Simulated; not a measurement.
All-electron atom: Pt V in [Xe] 4f14 5d6. Method: scalar-relativistic Kohn-Sham, SCAN, spin-unpolarised, spherical densities, finite nucleus; meta-GGA in the generalised Kohn-Sham scheme; Fermi nuclear charge, rms radius 5.427 fm; computed with a radial shooting solver on a logarithmic mesh with Libxc functionals.

Normalised radial functions P(r) = r R(r), r in bohr:

```
   r/bohr * 5s, o 4f, + 5p (the largest magnitude, 1.42, reaches the edge; | marks zero, & curves that meet)
 0.001172                             & *
 0.001589                             & *
 0.002136                             &  *
 0.002895                             &  *
 0.003893                             &  *
 0.005276                             o+  *
 0.007093                             o+  *
 0.009613                             o + *
  0.01292                             o +*
  0.01752                             o* +
  0.02355                            *o    +
  0.03192                         *   o    +
  0.04291                       *     o    +
  0.05816                        *    |o +
  0.07819                            &| o
    0.106                       +     |    o*
   0.1425                     +       |        *o
   0.1931                          +  |  *            o
   0.2596                     *       |     +                o
   0.3518                *            |           +              o
   0.4768                            *|    +                    o
   0.6411                   +         |               *   o
   0.8688        +                    |           o           *
    1.168         +                   |     o           *
    1.583                  +          | o     *
    2.128                         +   o *
    2.885                            +&
    3.878                             &
    5.256                             &
    7.067                             &
```

5s: eigenvalue -154.62 eV, 4 radial nodes at r = 0.0202, 0.0810, 0.210, 0.489 bohr, <r> = 0.948 bohr, 90 % of the charge inside 1.35 bohr. 4f: eigenvalue -122.49 eV, 0 radial nodes, <r> = 0.515 bohr, 90 % of the charge inside 0.830 bohr. 5p: eigenvalue -107.48 eV, 3 radial nodes at r = 0.0739, 0.214, 0.526 bohr, <r> = 1.08 bohr, 90 % of the charge inside 1.57 bohr.

Run time: the calculation behind this needed 0.15 s (wall time) on one thread (processor not recorded).
